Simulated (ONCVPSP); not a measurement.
## PBE ONCV dataset for Tc (Z = 43), scalar-relativistic all-electron reference.

Input for ONCVPSP 4.0.1:

```
# ATOM AND REFERENCE CONFIGURATION
# atsym  z   nc   nv     iexc    psfile
  Tc 43.00    8    2        4      upf
#
#   n    l    f
    1    0    2.00
    2    0    2.00
    2    1    6.00
    3    0    2.00
    3    1    6.00
    3    2   10.00
    4    0    2.00
    4    1    6.00
    4    2    5.00
    5    0    2.00
#
# PSEUDOPOTENTIAL AND OPTIMIZATION
# lmax
    3
#
#   l,   rc,      ep,       ncon, nbas, qcut
    0    2.65    0.00    4    8    2.50
    1    2.00    0.35    3    8    5.00
    2    2.10    0.00    4    9    6.10
    3    2.35    0.05    4    8    5.50
#
# LOCAL POTENTIAL
# lloc, lpopt,  rc(5),   dvloc0
    4    5    1.55    2.00
#
# VANDERBILT-KLEINMAN-BYLANDER PROJECTORs
# l, nproj, debl
    0    3    3.70
    1    2    3.60
    2    1    1.50
    3    3    0.30
#
# MODEL CORE CHARGE
# icmod, fcfact, rcfact
    3    5.50    1.40
#
# LOG DERIVATIVE ANALYSIS
# epsh1, epsh2, depsh
   -2.00    5.00    0.02
#
# OUTPUT GRID
# rlmax, drl
    6.00    0.01
#
# TEST CONFIGURATIONS
# ncnf
    4
# nvcnf
#   n    l    f
    2
    4    2    5.00
    5    0    1.00
#
    2
    4    2    5.00
    5    0    0.00
#
    2
    4    2    4.00
    5    0    0.00
#
    2
    4    2    6.00
    5    0    0.00
#
```

Command:

```bash
oncvpsp.x < Tc.dat > Tc.out
```

Resulting log (shortened: citation, most of the input echo, consistency checks and plot data are left out):

```
[... start of the log left out ...]
         0.00001     0.00027       49.02

Calculating optimized projector #   3

 for l=   0

    Fraction of norm inside rc  0.102000
    Optimizing pswf for qcut=   2.50 a_B^-1,  ecut=   3.13 Ha
    Residual kinetic energy error=  1.22D+00 Ha

    Energy error per electron        Cutoff
         Ha          eV             Ha
         0.01000     0.27211       17.88
         0.00100     0.02721       39.82
         0.00010     0.00272       47.50
         0.00001     0.00027       67.47

   Wellstate for l =  1  n =  6
     eigenvalue =   0.3500
     asymptotic potential =   0.8500
     half-point radius =  7.9504

   Wellstate for l =  1  n =  7
     eigenvalue =   3.9500
     asymptotic potential =   4.4500
     half-point radius =  3.4518

Calculating optimized projector #   1

 for l=   1

    Fraction of norm inside rc  0.052125
    Optimizing pswf for qcut=   5.00 a_B^-1,  ecut=  12.52 Ha
    Residual kinetic energy error=  1.46D-04 Ha
 ERROR pspot:  first pseudo wave function has node,          program will stop
 ERROR pspot: try changing psp parameters for this l
```

The run stopped because the optimised pseudo-wave of the first projector has a node, so the radial equation cannot be inverted for a potential.

The run took about 1.2 s on one core of a shared server CPU.
